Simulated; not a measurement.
`O[SiH2]C[SiH](O)F` + `CNBS` → `O[SiH](F)NBS` + `CC[SiH2]O`  (redistribution)

Calculated with an electronic-structure code (gas phase, PBE0-D4/def2-TZVP geometries, no zero-point term in ΔE). CCSD(T)/CBS is the MP2 limit (def2-TZVPP, def2-QZVPP) plus CCSD(T) − MP2 in def2-TZVPP, frozen cores. Functionals use def2-TZVPP. One conformer a species, not always the lowest.

`O[SiH2]C[SiH](O)F`:

Z-matrix (Å, degrees):
```
Si
C 1 1.857
O 1 1.666 2 105.2
H 1 1.489 2 112.2 3 119.0
H 1 1.487 2 111.4 3 -119.4
Si 2 1.861 1 114.2 3 42.5
H 2 1.096 1 108.9 3 -78.3
H 2 1.096 1 108.7 3 165.0
H 3 0.958 1 118.1 2 -179.6
O 6 1.626 2 111.0 1 -55.0
F 6 1.602 2 106.5 1 66.0
H 6 1.477 2 114.1 1 -176.6
H 10 0.967 6 113.9 2 35.8
```

`CNBS`:

Cartesian coordinates in Å:
```
C 0.569 1.432 -0.258
N 0.394 0.147 0.376
B -0.488 -0.846 -0.030
S -0.577 -2.413 0.892
H 0.337 2.254 0.426
H 1.593 1.568 -0.619
H -0.104 1.502 -1.113
H 0.985 0.000 1.180
H -1.187 -0.669 -0.983
H -1.522 -2.977 0.129
```

`O[SiH](F)NBS`:

Z-matrix (Å, degrees):
```
Si
F 1 1.595
N 1 1.725 2 104.0
O 1 1.622 2 112.0 3 -121.4
H 1 1.469 2 108.0 3 122.4
B 3 1.409 1 125.5 2 -169.0
H 3 1.012 1 116.0 2 14.3
H 4 0.959 1 118.9 2 73.2
S 6 1.807 3 120.4 1 -178.2
H 6 1.194 3 119.7 1 2.0
H 9 1.340 6 96.6 3 -180.0
```

`CC[SiH2]O`:

Cartesian coordinates in Å:
```
C 0.629 -0.676 1.191
C 0.775 0.451 0.172
Si -0.499 0.397 -1.193
O -2.044 0.509 -0.615
H 0.702 -1.658 0.715
H -0.338 -0.627 1.700
H 1.402 -0.629 1.962
H 0.710 1.426 0.667
H 1.765 0.416 -0.300
H -0.335 -0.881 -1.950
H -0.332 1.549 -2.112
H -2.435 -0.279 -0.238
```

```csv
level,ΔE (kJ/mol),difference from CCSD(T)/CBS
PBE-D4,-48.0,11.0
r2SCAN-D4,-55.4,3.6
PBE0-D4,-51.7,7.3
ωB97X-V,-54.6,4.4
ωB97M-V,-55.6,3.4
B2PLYP,-59.6,-0.6
PBE,-49.5,9.5
r2SCAN,-55.7,3.3
HF/def2-TZVPP,-71.9,-12.9
MP2/def2-TZVPP,-60.9,-1.9
SCS-MP2/def2-TZVPP,-62.3,-3.3
CCSD(T)/def2-TZVPP,-58.9,0.1
HF/def2-QZVPP,-72.8,-13.8
MP2/def2-QZVPP,-61.3,-2.3
HF/CBS(def2),-73.0,-14.0
MP2/CBS(def2),-61.0,-2.0
CCSD(T)/CBS,-59.0,0
```

Largest T1 diagnostic among the species: 0.012.

In def2-TZVPP, CCSD(T) changes the Hartree–Fock value by +13.0 kJ/mol (the triples alone add +2.2 kJ/mol) and MP2 changes it by +11.0 kJ/mol. From PBE to PBE0 (25 % exact exchange), in def2-TZVPP and without D4, ΔE moves by −3.6 kJ/mol.

CCSD(T)/CBS has its own doubt, a few kJ/mol and more with outer-core shells, so smaller differences from it don't rank the levels.

Wall times of runs on species here (10 to 13 atoms): PBE-D4/def2-TZVPP single point (4 runs), 1.2 to 4.5 s each on 2 to 4 threads, plus one NVIDIA H100 GPU for one of the runs; B97M-V/def2-TZVPP single point (3 runs), 3.5 to 12 s each on 2 to 4 threads; MP2/def2-QZVPP single point (4 runs), 6 to 26 s each on 2 to 4 threads, plus one NVIDIA H100 GPU for one of the runs; PBE0-D4/def2-TZVP vibrational analysis (3 runs), 65 s to 3 min each on 2 to 4 threads. They ran on various AMD EPYC, Arm Neoverse and Intel Xeon processors. The hosts and some GPUs were shared, so the times are rough. The program was a development build.
